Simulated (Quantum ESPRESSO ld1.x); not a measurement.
Species: Md XCII. Configuration: [Ne]. Calculated with ld1.x of Quantum ESPRESSO 7.5: Dirac Kohn-Sham, relativistic LDA (MacDonald-Vosko exchange, VWN5 correlation), spin-unpolarised, spherical densities, point nucleus.

Unscreened Slater integrals over Kohn-Sham orbitals (hartree). Large and small components are both included. Empty in this configuration: 3s1/2.

\begin{tabular}{lr}
integral & value \\ \hline
F0(2p3/2,2p3/2) & 18.407 \\
F2(2p3/2,2p3/2) & 8.7332 \\
F0(2p3/2,2p1/2) & 20.548 \\
G2(2p3/2,2p1/2) & 8.0727 \\
F0(2p3/2,2s1/2) & 18.497 \\
G1(2p3/2,2s1/2) & 10.497 \\
F0(2p3/2,1s1/2) & 25.191 \\
G1(2p3/2,1s1/2) & 3.7970 \\
F0(2p3/2,3s1/2) & 9.8422 \\
G1(2p3/2,3s1/2) & 1.0612 \\
F0(2p1/2,2p1/2) & 24.028 \\
F0(2p1/2,2s1/2) & 20.831 \\
G1(2p1/2,2s1/2) & 9.8883 \\
F0(2p1/2,1s1/2) & 34.222 \\
G1(2p1/2,1s1/2) & 5.0270 \\
F0(2p1/2,3s1/2) & 10.374 \\
G1(2p1/2,3s1/2) & 1.0776 \\
F0(2s1/2,2s1/2) & 18.978 \\
F0(2s1/2,1s1/2) & 28.357 \\
G0(2s1/2,1s1/2) & 4.0917 \\
F0(2s1/2,3s1/2) & 9.9617 \\
G0(2s1/2,3s1/2) & 1.0750 \\
F0(1s1/2,1s1/2) & 81.973 \\
F0(1s1/2,3s1/2) & 12.297 \\
G0(1s1/2,3s1/2) & 0.99339 \\
F0(3s1/2,3s1/2) & 7.6176 \\
\end{tabular}

Timing: the calculation behind this took 0.62 s on one thread of Intel Xeon at 2.6 GHz. The host was shared with other jobs.
